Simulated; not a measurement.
Results of a calculation; reference values are marked as such.
Species: Pa49+. Configuration: [Kr] 4d6 (the NIST ground configuration).

Level of theory: non-relativistic Kohn-Sham, TPSS, spin-polarised, spherical densities, point nucleus; open shells are filled with parallel spins first (spin-orbit coupling, left out, can overturn this in heavy ions); meta-GGA in the generalised Kohn-Sham scheme; relativity is left out, which matters for an element this heavy (a radial shooting solver on a logarithmic mesh with Libxc functionals).

Energy parts (eV):
total: -635019.39
kinetic: 634952.57
electron-nucleus: -1396061.65
Hartree: 135025.83
exchange-correlation: -8936.14

Orbitals (lengths in bohr, moments of r in powers of bohr; <r^-3> diverges for s and p1/2; r(max) is where P^2 peaks):
orbital,occ.,eigenvalue (eV),<r>,<r^4>,<r^-3>,r(max)
1s up,1,-100647.7,0.01662,3.423e-07,-,0.01103
1s down,1,-100647.7,0.01662,3.423e-07,-,0.01103
2s up,1,-19396.48,0.06954,0.00005356,-,0.05970
2s down,1,-19390.10,0.06954,0.00005356,-,0.05969
2p up,3,-18833.25,0.05867,0.00003325,27180,0.04623
2p down,3,-18828.51,0.05866,0.00003324,27190,0.04622
3s up,1,-6586.126,0.1711,0.001628,-,0.1604
3s down,1,-6583.888,0.1710,0.001622,-,0.1604
3p up,3,-6321.171,0.1622,0.001407,6318,0.1503
3p down,3,-6318.576,0.1621,0.001402,6320,0.1503
3d up,5,-5835.174,0.1406,0.0008890,1143,0.1173
3d down,5,-5830.173,0.1405,0.0008875,1142,0.1173
4s up,1,-3089.616,0.3370,0.02234,-,0.3328
4s down,1,-3076.302,0.3375,0.02246,-,0.3329
4p up,3,-2967.566,0.3327,0.02183,2050,0.3276
4p down,3,-2953.965,0.3332,0.02196,2039,0.3277
4d up,5,-2749.827,0.3199,0.01979,357.8,0.3105
4d down,1,-2735.718,0.3203,0.01993,357.1,0.3106

The highest occupied level is 4d down at -2735.7 eV. Spin moment in Bohr magnetons: 4. The density falls to 0.001 e/bohr^3 at r = 0.90 bohr. The spin density at the nucleus is -6.49 e/bohr^3 (1s -0.11, 2s -10.50, 3s -8.28, 4s 12.40).

The run behind this needed 0.17 s of wall time on one thread (processor not recorded).
